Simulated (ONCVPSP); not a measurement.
# Plane-wave convergence, ONCV potential for Nb

```json
{"Element": "Nb", "Generator": "ONCVPSP 4.0.1", "Type": "optimised norm-conserving Vanderbilt (ONCV)", "Functional": "PBE", "Relativity": "fully relativistic", "Frozen core": "[Ar] 3d10", "Valence charge": "13", "Reference configuration": "4s2 4p6 4d4 5s1", "Partial waves": "4s+5s: rc 2.10 bohr, ncon 4, nbas 8, qcut 7.1 1/bohr, 2 projectors; 4p: rc 1.75 bohr, ncon 4, nbas 9, qcut 6.9 1/bohr, 2 projectors, debl 2 Ha; 4d: rc 2.40 bohr, ncon 4, nbas 9, qcut 6.5 1/bohr, 2 projectors, debl 2.1 Ha", "Local potential": "polynomial inside 1.45 bohr (lpopt 5, dvloc0 0 Ha)", "Core correction": "polynomial model core, fcfact 0.55"}
```

Open shells are filled in proportion to 2j + 1.

Q: For each optimised wave give the share of its norm inside rc, the residual kinetic energy above qcut (Ha) and the cutoffs (Ha) for errors of 10, 1, 0.1 and 0.01 mHa per electron.

A:

```json
{"wave": "4s", "norm inside rc": "0.976", "residual KE": "2.2e-08", "10 mHa": "9.1", "1 mHa": "13.7", "0.1 mHa": "17.1", "0.01 mHa": "19.6"}
{"wave": "5s", "norm inside rc": "0.083", "residual KE": "4.3e-08", "10 mHa": "3.8", "1 mHa": "12.5", "0.1 mHa": "16.6", "0.01 mHa": "19.7"}
{"wave": "4p j=3/2", "norm inside rc": "0.831", "residual KE": "6.9e-06", "10 mHa": "8.0", "1 mHa": "10.5", "0.1 mHa": "18.7", "0.01 mHa": "23.3"}
{"wave": "p projector 2 j=3/2", "norm inside rc": "0.054", "residual KE": "8.1e-06", "10 mHa": "6.9", "1 mHa": "9.5", "0.1 mHa": "18.4", "0.01 mHa": "23.5"}
{"wave": "4p j=1/2", "norm inside rc": "0.848", "residual KE": "5.6e-06", "10 mHa": "8.4", "1 mHa": "10.9", "0.1 mHa": "17.7", "0.01 mHa": "22.8"}
{"wave": "p projector 2 j=1/2", "norm inside rc": "0.054", "residual KE": "7.7e-06", "10 mHa": "7.3", "1 mHa": "9.9", "0.1 mHa": "17.5", "0.01 mHa": "23.3"}
{"wave": "4d j=5/2", "norm inside rc": "0.655", "residual KE": "2.3e-07", "10 mHa": "10.5", "1 mHa": "13.7", "0.1 mHa": "16.2", "0.01 mHa": "18.4"}
{"wave": "d projector 2 j=5/2", "norm inside rc": "0.237", "residual KE": "5.5e-06", "10 mHa": "12.7", "1 mHa": "15.7", "0.1 mHa": "18.3", "0.01 mHa": "20.5"}
{"wave": "4d j=3/2", "norm inside rc": "0.667", "residual KE": "2.5e-07", "10 mHa": "10.6", "1 mHa": "13.7", "0.1 mHa": "16.2", "0.01 mHa": "18.4"}
{"wave": "d projector 2 j=3/2", "norm inside rc": "0.239", "residual KE": "5.9e-06", "10 mHa": "12.8", "1 mHa": "15.8", "0.1 mHa": "18.4", "0.01 mHa": "20.6"}
```

The occupied waves need 14 Ha and 19 Ha for 1 and 0.1 mHa. 1 of 4 tests not solved or not reliable.

Time and hardware: the ONCVPSP run behind this took 4.9 s (wall time) on one thread (processor not recorded).
